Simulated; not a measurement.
These are the eigenvalues of the occupied orbitals of an atom or ion with whole-number occupations (hartree). Method: Dirac Kohn-Sham, PBEsol, spin-unpolarised, spherical densities, point nucleus; computed with a radial shooting solver on a logarithmic mesh with Libxc functionals.

1s1/2: -5510.915
2s1/2: -1072.145
2p1/2: -1036.376
2p3/2: -797.6330
3s1/2: -279.1888
3p1/2: -263.0918
3p3/2: -206.5996
3d3/2: -182.5045
3d5/2: -171.8510
4s1/2: -75.25639
4p1/2: -67.82473
4p3/2: -52.34888
4d3/2: -40.98495
4d5/2: -38.27811
4f5/2: -23.29712
4f7/2: -22.53623
5s1/2: -17.56837
5p1/2: -14.47811
5p3/2: -10.39371
5d3/2: -5.96888
5d5/2: -5.37179
6s1/2: -2.59938
6p1/2: -1.68185
6p3/2: -1.07254
5f5/2: -0.51285
5f7/2: -0.42704
7s1/2: -0.36023

Which element is it, and in what charge state? The configuration may be excited. Open shells, if any, fill j = l - 1/2 first.

Answer. Z = 102, nobelium, charge +1: No+ in [Rn] 5f14 7s1. The list shows which subshells hold electrons but not how many an open one holds; the 1s level, -5510.9 hartree, gives Z - s = 105.0 by -(Z - s)^2/2, which with screening and relativity narrows Z to a few neighbours, and the depths of the outer levels then fix element, charge and occupations together.

The calculation behind this took 0.31 s (wall time) on one thread (processor not recorded).
